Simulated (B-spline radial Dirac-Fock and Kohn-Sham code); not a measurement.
**Electron momentum distribution of Lr³⁶⁺: Compton profiles**

System: lawrencium as Lr³⁶⁺, [Kr] 4d10 4f14 5s2 5p5.

These are calculated numbers from an atomic code on a B-spline grid; the model is the impulse approximation on configuration-average Dirac-Fock orbitals. pz is in atomic units of momentum; subshell profiles are per electron, for a selection of subshells; open shells are spread over both j values by their weights.

```tsv
pz	J total	J 2s1/2	J 2p3/2	J 4p1/2	J 5p3/2
0	3.109	0.0223	0.0133	0.0587	0.116
0.4	3.099	0.0223	0.0133	0.0587	0.116
0.5	3.093	0.0223	0.0133	0.0587	0.116
0.6	3.086	0.0223	0.0133	0.0587	0.116
0.8	3.068	0.0223	0.0133	0.0587	0.116
1	3.045	0.0223	0.0133	0.0586	0.115
1.2	3.017	0.0222	0.0133	0.0586	0.114
1.4	2.983	0.0222	0.0133	0.0585	0.112
1.6	2.945	0.0222	0.0133	0.0584	0.110
1.8	2.901	0.0222	0.0133	0.0583	0.107
2	2.854	0.0221	0.0133	0.0581	0.103
2.5	2.721	0.0220	0.0133	0.0575	0.0899
3	2.576	0.0219	0.0133	0.0563	0.0734
4	2.297	0.0216	0.0133	0.0524	0.0407
5	2.073	0.0212	0.0133	0.0463	0.0206
7	1.720	0.0201	0.0133	0.0302	0.0138
10	1.187	0.0181	0.0132	0.0111	0.00736
15	0.6260	0.0140	0.0125	0.00439	0.00169
20	0.3676	0.00994	0.0114	0.00373	0.00127
30	0.1519	0.00402	0.00801	0.000750	0.000171
40	0.07541	0.00142	0.00483	0.000251	0.000120
60	0.02561	0.000517	0.00145	0.000195	5.66e-05
100	0.006498	0.000398	0.000142	4.22e-05	5.49e-06
```

J(0) = 3.109. The 5p3/2 subshell gives the largest part, 12 %.

Mean momentum ⟨p⟩ by subshell (a.u.): 1s1/2 142, 2s1/2 50.0, 2p1/2 64.2, 2p3/2 47.3, 3s1/2 24.2, 3p1/2 28.7, 3p3/2 23.7, 3d3/2 28.4, 3d5/2 27.0, 4s1/2 13.2, 4p1/2 14.8, 4p3/2 12.8, 4d3/2 14.5, 4d5/2 14.0, 4f5/2 15.6, 4f7/2 15.4, 5s1/2 7.70, 5p1/2 8.41, 5p3/2 7.62.
